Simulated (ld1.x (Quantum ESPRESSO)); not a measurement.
**Cutoff test, hydrogen (H), PAW**

H (Z = 1), PAW, made with ld1.x (Quantum ESPRESSO) 7.5 (LDA (PZ), scalar-relativistic). Core none, reference 1s1. Waves: 1s (bound): rcut 0.55, rcutus 0.75 bohr; 1s channel at 0.1 Ry: rcut 0.55, rcutus 0.75 bohr; 2p channel at 0.1 Ry: rcut 0.60, rcutus 0.65 bohr. Local part: all-electron potential smoothed inside 0.50 bohr (lloc = -2). Core correction: none. Augmentation charge: BG, radius 0.50 bohr.

The pseudo-atom Hamiltonian at the reference potential is diagonalised in spherical Bessel functions j_l(qr) that vanish at 20 bohr, with q² up to the cutoff. All-electron valence levels (Ry): 1s -0.4673.

Q: How do the lowest levels (Ry) of each channel move with the cutoff, and are there ghosts?

A:

| cutoff (Ry) | s #1 | s #2 | p #1 | p #2 | d #1 | d #2 | f #1 | f #2 | Σ f·Δε (mRy) |
| --- | --- | --- | --- | --- | --- | --- | --- | --- | --- |
| 8 | -0.4138 | 0.0150 | 0.0306 | 0.1008 | 0.0775 | 0.1862 | 0.1194 | 0.2598 | 53.5 |
| 12 | -0.4353 | 0.0139 | 0.0305 | 0.1007 | 0.0775 | 0.1862 | 0.1194 | 0.2598 | 32.0 |
| 18 | -0.4508 | 0.0131 | 0.0305 | 0.1007 | 0.0775 | 0.1862 | 0.1194 | 0.2598 | 16.5 |
| 25 | -0.4578 | 0.0128 | 0.0305 | 0.1007 | 0.0775 | 0.1862 | 0.1194 | 0.2598 | 9.5 |
| 30 | -0.4612 | 0.0126 | 0.0305 | 0.1007 | 0.0775 | 0.1862 | 0.1194 | 0.2598 | 6.1 |
| 40 | -0.4649 | 0.0124 | 0.0305 | 0.1007 | 0.0775 | 0.1862 | 0.1194 | 0.2598 | 2.4 |
| 50 | -0.4663 | 0.0124 | 0.0305 | 0.1007 | 0.0775 | 0.1862 | 0.1194 | 0.2598 | 1.0 |
| 60 | -0.4669 | 0.0123 | 0.0305 | 0.1007 | 0.0775 | 0.1862 | 0.1194 | 0.2598 | 0.4 |
| 400 | -0.4673 | 0.0123 | 0.0305 | 0.1007 | 0.0775 | 0.1862 | 0.1194 | 0.2598 | 0.0 |

Result: no extra level below or beside the all-electron valence levels (s, p, d, f tested); 10 mRy is reached at 25 Ry and 1 mRy at 50 Ry.

Time and hardware: the calculation behind this took 0.53 s on one thread (processor not recorded).
